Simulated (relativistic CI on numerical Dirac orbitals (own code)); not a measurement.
Cubic crystal-field splitting of Lr⁴⁺ by operator equivalents

Problem. Lr⁴⁺ (5f13) sits in a cubic field with the Wybourne parameters B⁴₀ = -8540 and B⁶₀ = -1000 cm⁻¹. Find the levels of its ground J multiplet, neglecting the mixing with the other J.

Working.
1. One f hole has the ground level ²F7/2 with g_J = 8/7 and the Stevens factors β = −2/1155 and γ = 4/27027.
2. Stevens form: B₄ = β B⁴₀/8 = 1.8485 and B₆ = γ B⁶₀/16 = -0.00925 cm⁻¹, in H = B₄(O₄⁰ + 5O₄⁴) + B₆(O₆⁰ − 21O₆⁴).
3. For J = 7/2 the eigenvalues are E(Γ6) = 840B₄ − 25200B₆ = 1785.8, E(Γ7) = −1080B₄ − 15120B₆ = -1856.5 and E(Γ8) = 120B₄ + 20160B₆ = 35.3 cm⁻¹.
4. Order and energies above the lowest: Γ7 0.0, Γ8 1891.8, Γ6 3642.3 cm⁻¹. A Γ7 ground doublet has the isotropic |g| = 3.429.

Check. Diagonalising spin-orbit coupling (free-ion gap 20568 cm⁻¹, from a Dirac-Coulomb-Breit calculation) and field together in all 14 states gives Γ7 0.0, Γ8 1842.8, Γ6 3672.8 cm⁻¹, with |g| = 3.473. The other multiplet starts at 20858 cm⁻¹; the differences from the hand values come from J mixing and grow with the ratio of the field to that gap.
